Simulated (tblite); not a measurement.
C3H10N2OSi2.
SMILES with atom numbers: `[N:1]#[C:2][SiH2:3][CH2:4][CH2:5][NH:6][SiH2:7][OH:8]` (hydrogens: H9, H10 on Si3; H11, H12 on C4; H13, H14 on C5; H15 on N6; H16, H17 on Si7; H18 on O8)

Computed with GFN2-xTB (tblite), gas phase: L-BFGS steps from a force-field or distance-geometry start until the largest atomic force falls under 0.01 eV/Å.

Geometry at step 133:
```
atom  x, y, z in Å
N1     -1.5116    1.9567    2.2792
C2     -1.6812    1.0006    1.6684
Si3    -1.9527   -0.5337    0.6336
C4     -1.4748   -0.0267   -1.1354
C5     -0.0657    0.5673   -1.1716
N6      0.8898   -0.3389   -0.5852
Si7     2.2387    0.1615    0.3607
O8      3.0352   -1.1798    0.8211
H9     -1.1212   -1.6033    1.1884
H10    -3.3838   -0.8507    0.7299
H11    -1.5184   -0.8947   -1.7967
H12    -2.1810    0.7046   -1.5320
H13    -0.0419    1.4898   -0.5877
H14     0.2087    0.8258   -2.2059
H15     0.9865   -1.1819   -1.1341
H16     1.6604    0.9035    1.4786
H17     3.3078    0.8785   -0.3291
H18     2.5965   -1.8724    1.3063
```

**Question.** What forces act on the atoms?

**Answer.** 
| atom | Fx (eV/Å) | Fy (eV/Å) | Fz (eV/Å) |
| --- | --- | --- | --- |
| N1 | -0.032 | -0.166 | -0.092 |
| C2 | 0.027 | 0.127 | 0.105 |
| Si3 | 0.005 | 0.007 | 0.027 |
| C4 | 0.011 | 0.011 | -0.020 |
| C5 | 0.017 | 0.004 | 0.005 |
| N6 | -0.039 | -0.034 | -0.019 |
| Si7 | 0.029 | -0.011 | 0.007 |
| O8 | 0.009 | 0.027 | 0.000 |
| H9 | -0.027 | 0.016 | 0.015 |
| H10 | 0.018 | 0.005 | -0.010 |
| H11 | 0.011 | -0.007 | -0.003 |
| H12 | -0.004 | 0.010 | -0.007 |
| H13 | -0.007 | 0.007 | -0.005 |
| H14 | -0.012 | -0.016 | 0.002 |
| H15 | 0.002 | 0.017 | -0.016 |
| H16 | -0.001 | 0.003 | 0.019 |
| H17 | 0.007 | -0.004 | -0.019 |
| H18 | -0.014 | 0.003 | 0.012 |

The largest, 0.19 eV/Å, acts on N1; the rms over all components is 0.037 eV/Å. The forces sum to zero within rounding, as they must for an isolated molecule in no field.

**Question.** Give the force on N1 in Eh/bohr and in nN.

**Answer.** 0.192 eV/Å ÷ 51.422 = 0.00374 Eh/bohr, and 0.192 eV/Å × 1.602 = 0.31 nN.

**Question.** How far is this geometry from the end of the optimisation?

**Answer.** 0.016 eV above it, and 0.470 Å rms away after alignment. The bonds farthest from their final lengths, with half the difference of the two atoms' forces along the bond (positive lengthens):

```tsv
bond	now (Å)	final (Å)	force along bond (eV/Å)
N6–Si7	1.722	1.731	+0.04
C4–C5	1.530	1.526	0.00
C5–N6	1.442	1.445	-0.01
C2–Si3	1.870	1.867	+0.07
Si7–H16	1.461	1.458	+0.01
Si3–C4	1.901	1.904	+0.02
```

The angle farthest from its final value is C2–Si3–C4, 105.0° against 108.7°.

The cost below is that of the whole relaxation. The run took 1.6 s of wall time on an Arm Neoverse V2 with one thread, shared host.
